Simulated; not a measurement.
Results of a calculation; reference values are marked as such.
All-electron atom: Zr3+ in [Ar] 3d10 4s2 4p5 4d1 4f1 (not the ground configuration). Level of theory: scalar-relativistic Kohn-Sham, r2SCAN, spin-polarised, spherical densities, finite nucleus; open shells are filled with parallel spins first (spin-orbit coupling, left out, can overturn this in heavy ions); meta-GGA in the generalised Kohn-Sham scheme; Fermi nuclear charge, rms radius 4.2694 fm (a radial shooting solver on a logarithmic mesh with Libxc functionals).

X-ray form factor f0, the Fourier transform of the density (f0(0) = 37):

sin(theta)/lambda (1/angstrom),f0 (electrons)
0.05,36.363
0.1,34.840
0.15,32.991
0.2,31.025
0.25,29.023
0.3,27.081
0.4,23.659
0.5,20.931
0.6,18.704
0.8,14.980
1,11.872
1.25,9.009
1.5,7.241
2,5.553

The run behind this needed 0.16 s (wall time) on one thread (processor not recorded).
